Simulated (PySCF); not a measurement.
FGaH4O3, neutral, multiplicity 1. Atoms are numbered in the order given.

```xyz
9

Ga     0.1518    -0.1189    -0.1242
F      1.2455     1.2075     0.3295
O      0.6391    -1.7983     0.2430
H      1.4081    -1.8469     0.8252
O     -1.0379     0.2260    -1.4340
H     -1.1244    -0.4682    -2.0980
O     -1.2729     0.6652     1.2098
H     -1.9513     0.8750     0.5401
H     -0.8730     1.5141     1.4664
```
Charge 0, spin multiplicity 1.

Geometry optimised at B3LYP-D3(BJ)/def2-SVP. Other conformers were not sampled.

The numbers are results of PBE/def2-TZVP (PySCF), not measurements.

ESP charges are fitted to the potential on shells at 1.4 to 2.0 van der Waals radii. Atomic charges (e):

```tsv
atom	Mulliken	ESP fit	meta-Löwdin
Ga1	0.59	0.94	1.06
F2	-0.38	-0.45	…
O3	-0.51	-0.72	…
H4	0.31	0.39	…
O5	-0.56	-0.79	…
H6	0.31	0.43	…
O7	-0.47	-0.63	-0.54
H8	0.36	0.42	0.38
H9	0.36	0.42	0.37
```

Fill in the missing entries. (The exact figures need the calculation; the answer reports its results.)


- F2, meta-Löwdin: -0.52
- O3, meta-Löwdin: -0.70
- H4, meta-Löwdin: 0.34
- O5, meta-Löwdin: -0.73
- H6, meta-Löwdin: 0.34
